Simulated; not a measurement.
A set of 12 reactions (ligand exchange), with CCSD(T)/CBS values in kJ/mol:

| reaction | ΔE |
| --- | --- |
| `C=C[SiH2]BN` + `N[SiH](Cl)Cl` → `C=C[SiH2]N[SiH](Cl)Cl` + `BN` | -83.0 |
| `O[SiH2][O][AlH2]` + `C/N=C/[SeH]` → `C/N=C\[Se][AlH2]` + `O[SiH2]O` | 37.8 |
| `C[SiH](S)S` + H₂S → `S[SiH](S)S` + CH₄ | -60.1 |
| `OC[CH2][GeH3]` + `SS` → `S[S][GeH3]` + `CCO` | -61.4 |
| `[BH2][GeH2][SiH2][SiH3]` + `CC[SeH]` → `B[Se]CC` + `[SiH3][SiH2][GeH3]` | -105.0 |
| `C[CH2][Ga]([OH])[F]` + `CNC` → `C[N](C)[Ga]([OH])[F]` + `CC` | -49.0 |
| `[CH3][Al]1[CH2][O]1` + CH₃OH → `C[O][Al]1[CH2][O]1` + CH₄ | -118.5 |
| `C[C@H]1C[Si@H]1Cl` + H–F → `C[C@@H]1C[Si@@H]1F` + HCl | -26.3 |
| `ClBC1CO1` + NH₃ → `NBCl` + `C1CO1` | -121.6 |
| `[OH][GeH2][O][SiH](O)O` + CH₃SH → `CS[SiH](O)O` + `[OH][GeH2][OH]` | 79.6 |
| `[CH3][W]([NH2])(=[S])=[S]` + HCl → `[CH3][W](=[S])(=[S])[Cl]` + NH₃ | -42.1 |
| `[SiH3][SiH2]CS` + `N[SiH2]F` → `F[SiH2]N[SiH2][SiH3]` + CH₃SH | -52.7 |

Calculated with an electronic-structure code (gas phase, PBE0-D4/def2-TZVP geometries, no zero-point term in ΔE). CCSD(T)/CBS adds triple-zeta CCSD(T) − MP2 to the extrapolated MP2 energy (def2 sets, frozen cores). This one scheme is used for every species. Double bonds are as drawn, so ΔE can hold a change between cis and trans. DFT in def2-TZVPP. B3LYP here is the variant with VWN-RPA as its local correlation; programs differ in this. Elements past krypton have def2 core potentials. For Ga, Ge, Se, W outer-core shells are correlated without core-valence functions, which leaves a few kJ/mol of doubt a bond. Scalar relativity is left out up to krypton. One conformer a species, not always the lowest.

(1) Give the mean, mean absolute and largest difference (level minus CCSD(T)/CBS, kJ/mol) for: PBE-D4, r2SCAN-D4, B3LYP-D4, ωB97M-V, B2PLYP, PBE, r2SCAN, PBE0, HF/def2-TZVPP, CCSD/def2-TZVPP, CCSD(T)/def2-TZVPP, MP2/def2-QZVPP, SCS-MP2/def2-QZVPP, HF/CBS(def2). (An estimate is asked.)

The largest T1 diagnostic in the set is 0.022, for `[CH3][W](=[S])(=[S])[Cl]` (customary mark 0.02).

CCSD(T)/CBS is a level of theory with its own doubt, and the functionals carry their triple-zeta basis error, so these figures describe this set and don't rank the functionals.

Answers

(1) The calculation gave: 
```csv
level,mean,mean absolute,largest
PBE-D4,0.1,7.6,-17.8
r2SCAN-D4,-1.8,2.9,-7.2
B3LYP-D4,-1.8,3.2,-7.8
ωB97M-V,0.4,2.6,5.5
B2PLYP,-1.9,4.6,10.8
PBE,1.0,8.1,26.2
r2SCAN,-1.7,3.4,8.6
PBE0,0.8,5.6,18.8
HF/def2-TZVPP,-1.5,11.7,27.4
CCSD/def2-TZVPP,1.0,4.7,11.0
CCSD(T)/def2-TZVPP,0.3,2.6,5.3
MP2/def2-QZVPP,-3.6,4.5,-17.0
SCS-MP2/def2-QZVPP,-2.9,4.7,-11.4
HF/CBS(def2),-1.5,12.5,31.0
```

Wall-clock times of runs on species here (2 to 14 atoms): PBE-D4/def2-TZVPP single point (44 runs), 0.2 to 10 s each on 2 to 4 threads, plus one NVIDIA H100 GPU for 3 of the runs; r2SCAN-D4/def2-TZVPP single point (44 runs), 0.45 to 14 s each on 2 to 4 threads, plus one NVIDIA H100 GPU for 3 of the runs; PBE0-D4/def2-TZVP relaxation (44 runs), 0.6 s to 3 min each on 2 to 4 threads, plus one NVIDIA H100 GPU for 4 of the runs; PBE0-D4/def2-TZVP vibrational analysis (29 runs), 1.2 s to 4.6 min each on 2 to 4 threads. They ran on various AMD EPYC, Arm Neoverse and Intel Xeon processors (where recorded). Some hosts and some GPUs were shared, so the times are rough. The program was a development build.
